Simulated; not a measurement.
Reactions of C$_{5}$H$_{7}$N (`C=CC=CC=N`).

Computed with an electronic-structure code on PBE0-D4/def2-TZVP structures; ΔE is electronic, products minus reactants. CCSD(T)/CBS adds triple-zeta CCSD(T) − MP2 to the extrapolated MP2 energy (def2 sets, frozen cores). This one scheme is used for every species. Functionals use def2-TZVPP. For Se outer-core shells are correlated without core-valence functions, which leaves a few kJ/mol of doubt a bond. Scalar relativity is left out up to krypton. Each species was taken in one conformer, which may not be the lowest.

| reaction | PBE-D4 (eV) | HF/CBS(def2) (eV) | r2SCAN-D4 (eV) | ωB97M-V (eV) | CCSD(T)/CBS(def2) (eV) |
| --- | --- | --- | --- | --- | --- |
| `C=CC=CC=N` + `O[SiH2][SiH3]` → `C=CO[SiH2][SiH3]` + `C=CC=N` | 0.83 | 0.73 | 0.85 | 0.72 | 0.80 |
| `C=CC=CC=N` + `CB(F)F` → `C=CCB(F)F` + `C=CC=N` | 0.67 | 0.55 | 0.69 | 0.51 | 0.54 |
| `C=CC=CC=N` + `[OH][AlH2]` → `N=C[O][AlH2]` + `C=CC=C` | 0.31 | 0.16 | 0.31 | 0.25 | 0.33 |
| `C=CC=CC=N` + `OC[SeH]` → `N=COC[SeH]` + `C=CC=C` | 0.28 | 0.19 | 0.26 | 0.18 | 0.25 |

Largest T1 diagnostic: 0.015, for `N=C[O][AlH2]`.

Wall times of runs on species here (5 to 13 atoms): PBE-D4/def2-TZVPP single point (11 runs), 0.7 to 3.3 s each; PBE0-D4/def2-TZVP vibrational analysis (9 runs), 22 s to 3.8 min each. They ran on 2 to 4 threads of various AMD EPYC and Arm Neoverse processors (where recorded). Some hosts were shared, so the times are rough. The program was a development build.
